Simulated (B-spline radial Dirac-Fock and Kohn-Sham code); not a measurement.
Electron momentum distribution of At¹⁵⁺: Compton profiles

System: the At¹⁵⁺ ion, [Xe] 4f14 5d2.

Calculated with a radial finite-basis atomic code, using the impulse approximation on relativistic Hartree-Fock (Dirac-Fock) wave functions, averaged over the configuration. pz is in atomic units of momentum; subshell profiles are per electron, for a selection of subshells; open shells are spread over both j values by their weights.

| pz | J total | J 1s1/2 | J 2s1/2 | J 2p1/2 | J 5d5/2 |
| --- | --- | --- | --- | --- | --- |
| 0 | 5.011 | 0.00838 | 0.0299 | 0.0145 | 0.156 |
| 0.3 | 4.990 | 0.00838 | 0.0299 | 0.0145 | 0.156 |
| 0.4 | 4.973 | 0.00838 | 0.0299 | 0.0145 | 0.156 |
| 0.5 | 4.951 | 0.00838 | 0.0299 | 0.0145 | 0.156 |
| 0.6 | 4.924 | 0.00838 | 0.0299 | 0.0145 | 0.156 |
| 0.8 | 4.854 | 0.00838 | 0.0298 | 0.0145 | 0.155 |
| 1 | 4.761 | 0.00837 | 0.0298 | 0.0145 | 0.155 |
| 1.2 | 4.647 | 0.00837 | 0.0297 | 0.0145 | 0.153 |
| 1.4 | 4.513 | 0.00837 | 0.0297 | 0.0145 | 0.150 |
| 1.6 | 4.361 | 0.00837 | 0.0296 | 0.0145 | 0.146 |
| 1.8 | 4.198 | 0.00837 | 0.0295 | 0.0145 | 0.139 |
| 2 | 4.027 | 0.00837 | 0.0295 | 0.0145 | 0.131 |
| 2.5 | 3.606 | 0.00836 | 0.0292 | 0.0145 | 0.101 |
| 3 | 3.245 | 0.00835 | 0.0289 | 0.0145 | 0.0689 |
| 4 | 2.743 | 0.00833 | 0.0282 | 0.0145 | 0.0230 |
| 5 | 2.373 | 0.00831 | 0.0272 | 0.0145 | 0.00876 |
| 7 | 1.665 | 0.00824 | 0.0249 | 0.0144 | 0.00699 |
| 10 | 0.9581 | 0.00810 | 0.0207 | 0.0142 | 0.00252 |
| 15 | 0.4752 | 0.00778 | 0.0134 | 0.0132 | 0.000476 |
| 20 | 0.2675 | 0.00735 | 0.00751 | 0.0116 | 0.000428 |
| 30 | 0.1053 | 0.00631 | 0.00189 | 0.00756 | 0.000134 |
| 40 | 0.04992 | 0.00518 | 0.000791 | 0.00425 | 2.99e-05 |
| 60 | 0.01618 | 0.00320 | 0.000689 | 0.00120 | 1.93e-06 |
| 100 | 0.003603 | 0.00111 | 0.000273 | 0.000135 | < 1e-6 |

J(0) = 5.011. The 5p3/2 subshell gives the largest part, 15 %.

Mean momentum ⟨p⟩ by subshell (a.u.): 1s1/2 96.3, 2s1/2 34.3, 2p1/2 44.8, 2p3/2 37.7, 3s1/2 17.2, 3p1/2 20.5, 3p3/2 18.3, 3d3/2 22.1, 3d5/2 21.4, 4s1/2 9.07, 4p1/2 10.2, 4p3/2 9.31, 4d3/2 10.4, 4d5/2 10.1, 4f5/2 10.9, 4f7/2 10.7, 5s1/2 4.50, 5p1/2 4.88, 5p3/2 4.53, 5d3/2 4.72, 5d5/2 4.63.
